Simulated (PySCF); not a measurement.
Geometry:
```json
{"atom": "Au1", "x (Å)": "0.009", "y (Å)": "0.006", "z (Å)": "0.812"}
{"atom": "C2", "x (Å)": "0.007", "y (Å)": "0.012", "z (Å)": "2.701"}
{"atom": "O3", "x (Å)": "0.002", "y (Å)": "0.012", "z (Å)": "3.833"}
{"atom": "N4", "x (Å)": "0.007", "y (Å)": "-0.004", "z (Å)": "-1.126"}
{"atom": "C5", "x (Å)": "-0.005", "y (Å)": "-0.009", "z (Å)": "-2.317"}
{"atom": "S6", "x (Å)": "-0.020", "y (Å)": "-0.017", "z (Å)": "-3.903"}
```

PySCF calculation with B3LYP/pcSseg-1 (def2-TZVP on Au) with gauge-including orbitals and PBE0-D3(BJ)/def2-SVP structure; scalar relativity only through the core potential, isolated molecule, one conformer.

δ = σ(ref) − σ, references computed at the same level: TMS for ¹³C; ¹⁷O against H2O; ¹⁵N against NH3; CS2 for ³³S.

| atoms | nucleus | count | δ (ppm) |
| --- | --- | --- | --- |
| C5 | ¹³C | 1 | 147.6 |
| O3 | ¹⁷O | 1 | 365.7 |
| N4 | ¹⁵N | 1 | ? |
| S6 | ³³S | 1 | -267 |
| C2 | ¹³C | 1 | ? |

Problem. Complete the table.

Solution. 
- C2: 173.9 ppm, carbon bonded to Au, O
- N4: 146.7 ppm, nitrogen bonded to C, Au

Au is described by an effective core potential, so it has no shielding of its own here; spin–orbit effects on the atoms bonded to it, which can be large, are absent, and the values of these neighbours are rough. Shifts are as computed, not scaled to solution data. Of 1211 compounds with measured shifts, 218 miss one by over three times the rms of a fit or turn the order of signals round; such compounds aren't used in these exercises. Unscaled 17O shifts of doubly bonded oxygen tend to come out too high, by tens of ppm or more. Experimental scales use liquid or dissolved standards, which lie at an offset from isolated NH3 (liquid NH3: subtract about 20 ppm) and H2O (liquid H2O: subtract about 36 ppm).

Timing: the B3LYP/pcSseg-1 Au:def2-TZVP NMR shielding run behind this (6 atoms in its input) took 13 s on one thread (processor not recorded).
